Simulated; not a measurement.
A set of 12 reactions (redistribution), with CCSD(T)/CBS values in kJ/mol:

| reaction | ΔE |
| --- | --- |
| `[CH3][Sn][OH]` + `C[O][In]([CH3])[NH2]` → `C[O][Sn][OH]` + `[CH3][In]([CH3])[NH2]` | -52.3 |
| `BS` + `C[S][Ge]([CH3])([F])[F]` → `CSBS` + `[CH3][GeH]([F])[F]` | -26.2 |
| `Cl[BH][ZnH]` + `CC[Si](F)(F)F` → `F[Si](F)(F)BCl` + `C[CH2][ZnH]` | 45.0 |
| `C[SiH](F)BS` + `NN[SiH3]` → `C[SiH](F)N[SiH3]` + `NBS` | -396.3 |
| `O[SiH]([SiH3])Cl` + `C[SiH2]BCCl` → `O[SiH]([SiH3])CCl` + `C[SiH2]BCl` | 25.7 |
| `[TeH]C1O[SiH2]1` + `[SiH3][CH2][AlH][Br]` → `[SiH3][CH2][AlH][TeH]` + `BrC1O[SiH2]1` | 65.3 |
| `BS` + `N[SiH2]CBCl` → `SBBCl` + `C[SiH2]N` | 40.2 |
| `[TeH]C1O[SiH2]1` + `SBCl` → `ClB[TeH]` + `SC1O[SiH2]1` | 29.6 |
| `[CH3][Sc]([NH2])[NH2]` + `[F][In]([SH])[O][SiH3]` → `[CH3][Sc]([NH2])[O][SiH3]` + `[NH2][In]([F])[SH]` | -76.4 |
| `CO[CH2][AlH][GaH2]` + `BB` → `[BH2][GaH2]` + `[BH2][AlH][CH2]OC` | 93.5 |
| `C#[C][Al]([F])[F]` + `C/C(O)=N\[SiH3]` → `C#[C][Al]([CH3])[F]` + `O/C(F)=N/[SiH3]` | 203.3 |
| `BN([SiH3])[SiH2]F` + `C[CH]1[NH][AlH]1` → `BN([SiH3])[SiH2]C` + `F[CH]1[NH][AlH]1` | 157.1 |

Gas-phase electronic energies from the program, PBE0-D4/def2-TZVP geometries. CBS: MP2 limit from def2 TZ/QZ plus the TZ coupled-cluster correction, frozen cores. This one scheme is used for every species. Double bonds are as drawn, so ΔE can hold a change between cis and trans. DFT in def2-TZVPP. B3LYP here is the variant with VWN-RPA as its local correlation; programs differ in this. def2 core potentials past Kr. For Br, Ga, Ge, In, Sc, Sn, Te outer-core shells are correlated without core-valence functions, which leaves a few kJ/mol of doubt a bond. Scalar relativity is left out up to krypton. Each species was taken in one conformer, which may not be the lowest. Close contacts that the SMILES don't draw, and that count in the energies: Cl···B 2.17 Å in `C[SiH2]BCCl`; Ga···O 2.22 Å in `CO[CH2][AlH][GaH2]`.

Question: Give the mean, mean absolute and largest difference (level minus CCSD(T)/CBS, kJ/mol) for: PBE-D4, r2SCAN-D4, PBE0-D4, B3LYP-D4, ωB97X-V, ωB97M-V, B2PLYP, PBE, MP2/def2-TZVPP, CCSD/def2-TZVPP, CCSD(T)/def2-TZVPP, MP2/def2-QZVPP, HF/CBS(def2), MP2/CBS(def2). (Best estimate.)

Answer: The calculation gave: 
| level | mean | mean absolute | largest |
| --- | --- | --- | --- |
| PBE-D4 | -5.7 | 11.7 | 29.5 |
| r2SCAN-D4 | -3.8 | 5.6 | -18.8 |
| PBE0-D4 | -4.0 | 7.5 | -21.5 |
| B3LYP-D4 | -2.4 | 4.5 | -13.1 |
| ωB97X-V | -2.2 | 5.0 | -18.0 |
| ωB97M-V | -1.7 | 4.4 | -17.8 |
| B2PLYP | -2.1 | 2.7 | -8.8 |
| PBE | -6.5 | 12.5 | 30.9 |
| MP2/def2-TZVPP | -0.2 | 4.3 | -14.7 |
| CCSD/def2-TZVPP | -0.5 | 1.9 | -6.0 |
| CCSD(T)/def2-TZVPP | -0.8 | 1.9 | -6.7 |
| MP2/def2-QZVPP | 0.4 | 4.9 | -16.2 |
| HF/CBS(def2) | 0.7 | 7.3 | 16.8 |
| MP2/CBS(def2) | 0.6 | 5.2 | -16.5 |

The largest T1 diagnostic in the set is 0.017, for `C[O][Sn][OH]` (customary mark 0.02).

CCSD(T)/CBS is a level of theory with its own doubt, and the functionals carry their triple-zeta basis error, so these figures describe this set and don't rank the functionals.

Wall times of runs on species here (5 to 15 atoms): PBE-D4/def2-TZVPP single point (46 runs), 0.66 to 7.5 s each on 2 to 4 threads, plus one NVIDIA H100 GPU for 5 of the runs; B3LYP-D4/def2-TZVPP single point (46 runs), 0.75 to 29 s each on 2 to 4 threads, plus one NVIDIA H100 GPU for 5 of the runs; B97M-V/def2-TZVPP single point (36 runs), 1.9 to 18 s each on 2 to 4 threads, plus one NVIDIA H100 GPU for 5 of the runs; MP2/def2-QZVPP single point (39 runs), 3.2 to 39 s each on 2 to 4 threads, plus one NVIDIA H100 GPU for 5 of the runs; PBE0-D4/def2-TZVP relaxation (46 runs), 2.6 s to 2.7 min each on 2 to 4 threads, plus one NVIDIA H100 GPU for 5 of the runs; PBE0-D4/def2-TZVP vibrational analysis (36 runs), 8 s to 4.4 min each on 2 to 4 threads, plus one NVIDIA H100 GPU for 5 of the runs. They ran on various AMD EPYC, Arm Neoverse and Intel Xeon processors (where recorded). Some hosts and some GPUs were shared with other jobs. The program was a development build.
